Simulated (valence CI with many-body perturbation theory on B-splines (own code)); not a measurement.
# Mc CI: electric-dipole lines

Calculated by relativistic CI+MBPT: five valence electrons over a frozen Dirac-Fock core [Ne], a basis of 9 s, 9 p, 8 d, 6 f, 3 g, 1 h functions for each j, with the one-electron correlation potential Σ1, the two-electron term Σ2, the three-electron term Σ3, Breit, model QED; selected CI, second order for the rest (own B-spline code, finite nucleus).

The last digits are not significant, and no measured levels were compared; by estimate large intervals hold to a few tenths of a per cent, small ones and those within an open d or f shell to about a per cent. Among the levels kept, up to 630 cm⁻¹ of a level comes from second order outside the variational space, and about a tenth of that is noise between levels of different J, which matters for small intervals. The start configuration was taken from a lighter ion of the sequence.

Lines 1 to 50 of 223 in falling wavelength, among levels below 5107.1 eV, chosen from the strongest by gf and those to the six lowest levels. Wavelengths and rates use the calculated energies. Electric multipoles are in the length gauge, E1 and E2 with the static RPA response of the core. Weak lines are less certain than strong ones. Lines between different terms over intervals too small for the method are left out, as are lines whose strength nearly cancels. The highest levels of a list are the least certain.

Levels are named by their leading jj configuration (3d3/2^4 stands for four electrons in 3d with j = 3/2), which in mixed levels can hold well under half, so a name can repeat and another be missing. Letters in brackets count levels of one name in rising energy.

```tsv
λ vac (nm)	Upper	Lower	A (s⁻¹)	log gf	Branch %
5.344	(3s 3p1/2^2 3p3/2 3d3/2) J=5/2 [a]	(3s^2 3p1/2 3p3/2 3d3/2) J=3/2 [c]	3.80e+09	-2.01	0.4
4.914	(3s 3p1/2^2 3d3/2^2) J=5/2	(3s^2 3p1/2 3d3/2^2) J=3/2	1.34e+10	-1.54	2.4
4.443	(3s 3p1/2^2 3p3/2 3d3/2) J=3/2 [b]	(3s^2 3p1/2 3p3/2 3d3/2) J=3/2 [c]	8.62e+09	-1.99	0.0
4.355	(3s 3p1/2^2 3p3/2 3d3/2) J=7/2	(3s^2 3p1/2 3p3/2 3d3/2) J=5/2 [b]	2.17e+10	-1.31	4.5
4.055	(3s 3p1/2^2 3d3/2^2) J=1/2	(3s^2 3p1/2 3d3/2^2) J=1/2	5.19e+10	-1.59	15.4
4.016	(3s 3p1/2^2 3p3/2 3d3/2) J=1/2 [b]	(3s^2 3p1/2 3p3/2 3d3/2) J=1/2 [b]	2.14e+10	-1.98	0.0
3.849	(3s 3p1/2^2 3p3/2 3d5/2) J=9/2	(3s^2 3p1/2 3p3/2 3d5/2) J=9/2	3.02e+10	-1.17	27.9
3.843	(3s 3p1/2^2 3d3/2^2) J=3/2	(3s 3p1/2^2 3p3/2 3d3/2) J=5/2 [b]	1.16e+10	-1.99	4.9
3.825	(3s 3p1/2^2 3p3/2 3d5/2) J=7/2 [a]	(3s^2 3p1/2 3p3/2 3d5/2) J=7/2 [b]	2.12e+10	-1.43	0.3
3.788	(3s 3p1/2^2 3p3/2^2) J=5/2	(3s^2 3p1/2 3p3/2^2) J=5/2	2.67e+10	-1.46	0.1
3.761	(3s 3p1/2^2 3p3/2 3d3/2) J=5/2 [a]	(3s^2 3p1/2 3p3/2 3d3/2) J=7/2	6.09e+09	-2.11	0.6
3.740	(3s 3p1/2^2 3p3/2 3d3/2) J=5/2 [b]	(3s^2 3p1/2 3p3/2 3d3/2) J=3/2 [c]	9.49e+09	-1.92	0.0
3.732	(3s 3p1/2^2 3p3/2 3d5/2) J=7/2 [a]	(3s^2 3p1/2 3p3/2 3d5/2) J=5/2 [b]	3.35e+10	-1.25	0.5
3.676	(3s^2 3p1/2 3p3/2 3d3/2) J=3/2 [a]	(3s^2 3p1/2 3p3/2^2) J=1/2	2.41e+08	-3.71	0.0
3.656	(3s 3p1/2^2 3p3/2 3d3/2) J=3/2 [a]	(3s^2 3p1/2 3p3/2 3d3/2) J=3/2 [b]	1.51e+10	-1.92	0.2
3.645	(3s 3p1/2^2 3p3/2 3d3/2) J=3/2 [a]	(3s^2 3p1/2 3p3/2 3d3/2) J=1/2 [a]	1.18e+10	-2.03	0.2
3.640	(3s 3p1/2^2 3p3/2 3d5/2) J=9/2	(3s^2 3p1/2 3p3/2 3d5/2) J=7/2 [a]	6.30e+10	-0.90	58.4
3.628	(3s 3p1/2^2 3d3/2^2) J=5/2	(3s 3p1/2^2 3p3/2 3d3/2) J=5/2 [b]	3.64e+10	-1.37	6.4
3.613	(3s 3p1/2^2 3p3/2^2) J=5/2	(3s^2 3p1/2 3p3/2^2) J=3/2	4.85e+10	-1.24	0.2
3.607	(3s 3p1/2^2 3p3/2 3d5/2) J=5/2	(3s^2 3p1/2 3p3/2 3d5/2) J=5/2 [a]	4.40e+10	-1.29	0.2
3.588	(3s 3p1/2^2 3p3/2 3d5/2) J=7/2 [b]	(3s^2 3p1/2 3p3/2 3d5/2) J=7/2 [b]	8.07e+09	-1.90	0.0
3.588	(3s 3p1/2^2 3p3/2 3d3/2) J=1/2 [a]	(3s^2 3p1/2 3p3/2 3d3/2) J=3/2 [b]	3.81e+10	-1.83	3.8
3.576	(3s 3p1/2^2 3p3/2 3d3/2) J=1/2 [a]	(3s^2 3p1/2 3p3/2 3d3/2) J=1/2 [a]	2.96e+10	-1.95	2.9
3.565	(3s 3p1/2^2 3p3/2 3d3/2) J=5/2 [a]	(3s^2 3p1/2 3p3/2 3d3/2) J=5/2 [a]	4.42e+10	-1.30	4.7
3.548	(3s 3p1/2^2 3p3/2 3d3/2) J=7/2	(3s^2 3p1/2 3p3/2 3d3/2) J=7/2	4.55e+10	-1.16	9.5
3.545	(3s 3p1/2^2 3p3/2^2) J=1/2	(3s^2 3p1/2 3p3/2^2) J=1/2	7.22e+10	-1.57	0.2
3.544	(3s 3p1/2^2 3p3/2 3d5/2) J=5/2	(3s^2 3p1/2 3p3/2 3d5/2) J=3/2 [a]	6.09e+10	-1.16	0.3
3.540	(3s 3p1/2^2 3p3/2 3d3/2) J=3/2 [a]	(3s^2 3p1/2 3p3/2 3d3/2) J=5/2 [a]	3.62e+10	-1.57	0.6
3.505	(3s 3p1/2^2 3p3/2 3d5/2) J=7/2 [b]	(3s^2 3p1/2 3p3/2 3d5/2) J=5/2 [b]	2.19e+10	-1.49	0.0
3.493	(3s 3p1/2^2 3p3/2 3d5/2) J=3/2 [b]	(3s^2 3p1/2 3p3/2 3d5/2) J=1/2	5.24e+10	-1.42	0.1
3.492	(3s 3p1/2^2 3p3/2 3d5/2) J=1/2	(3s^2 3p1/2 3p3/2 3d5/2) J=3/2 [b]	7.72e+10	-1.55	1.6
3.467	(3s 3p1/2^2 3p3/2 3d5/2) J=3/2 [b]	(3s^2 3p1/2 3p3/2 3d5/2) J=3/2 [b]	6.94e+10	-1.30	0.1
3.439	(3s 3p1/2^2 3p3/2 3d3/2) J=1/2 [a]	(3s 3p1/2^2 3p3/2^2) J=1/2	3.99e+10	-1.85	3.9
3.410	(3s^2 3p1/2 3p3/2 3d3/2) J=1/2 [a]	(3s^2 3p1/2 3p3/2^2) J=1/2	3.85e+10	-1.87	1.8
3.407	(3s 3p1/2^2 3p3/2 3d3/2) J=5/2 [a]	(3s^2 3p1/2 3p3/2 3d3/2) J=3/2 [a]	3.92e+10	-1.39	4.2
3.403	(3s 3p1/2^2 3p3/2 3d3/2) J=5/2 [b]	(3s^2 3p1/2 3p3/2 3d3/2) J=5/2 [b]	3.60e+10	-1.43	0.0
3.400	(3s^2 3p1/2 3p3/2 3d3/2) J=3/2 [b]	(3s^2 3p1/2 3p3/2^2) J=1/2	9.53e+09	-2.18	0.0
3.390	(3s 3p1/2^2 3p3/2 3d5/2) J=3/2 [a]	(3s^2 3p1/2 3p3/2 3d5/2) J=5/2 [a]	8.31e+10	-1.24	0.5
3.387	(3s^2 3p1/2 3d3/2 3d5/2) J=5/2 [a]	(3s^2 3p1/2 3p3/2 3d5/2) J=7/2 [b]	3.78e+10	-1.41	0.3
3.383	(3s 3p1/2^2 3p3/2 3d3/2) J=3/2 [a]	(3s^2 3p1/2 3p3/2 3d3/2) J=3/2 [a]	2.77e+10	-1.72	0.5
3.381	(3s^2 3p1/2 3p3/2 3d3/2) J=3/2 [a]	(3s^2 3p1/2 3p3/2^2) J=5/2	5.38e+10	-1.43	0.1
3.373	(3s 3p1/2^2 3p3/2 3d3/2) J=7/2	(3s^2 3p1/2 3p3/2 3d3/2) J=5/2 [a]	1.34e+10	-1.74	2.8
3.364	(3s 3p1/2^2 3p3/2 3d5/2) J=7/2 [a]	(3s^2 3p1/2 3p3/2 3d5/2) J=9/2	2.11e+10	-1.54	0.3
3.349	(3s 3p1/2^2 3d3/2^2) J=3/2	(3s^2 3p1/2 3d3/2^2) J=5/2	1.12e+11	-1.12	47.0
3.342	(3s^2 3p1/2 3d3/2 3d5/2) J=7/2 [a]	(3s^2 3p1/2 3p3/2 3d5/2) J=7/2 [b]	1.75e+10	-1.63	0.2
3.334	(3s 3p1/2^2 3p3/2 3d5/2) J=3/2 [a]	(3s^2 3p1/2 3p3/2 3d5/2) J=3/2 [a]	2.28e+10	-1.82	0.1
3.314	(3s^2 3p1/2 3d3/2 3d5/2) J=5/2 [a]	(3s^2 3p1/2 3p3/2 3d5/2) J=5/2 [b]	3.69e+10	-1.44	0.2
3.270	(3s^2 3p1/2 3d3/2 3d5/2) J=7/2 [a]	(3s^2 3p1/2 3p3/2 3d5/2) J=5/2 [b]	9.32e+09	-1.92	0.1
3.250	(3s^2 3p1/2 3d3/2^2) J=5/2	(3s^2 3p1/2 3p3/2 3d3/2) J=7/2	1.01e+11	-1.02	0.3
3.243	(3s^2 3p1/2 3d3/2 3d5/2) J=5/2 [b]	(3s^2 3p1/2 3p3/2 3d5/2) J=7/2 [b]	7.67e+10	-1.14	0.3
```

Timing: the calculation behind this took 2.7 min on one thread of Arm Neoverse V1. The host was shared with other jobs, which can slow a run.
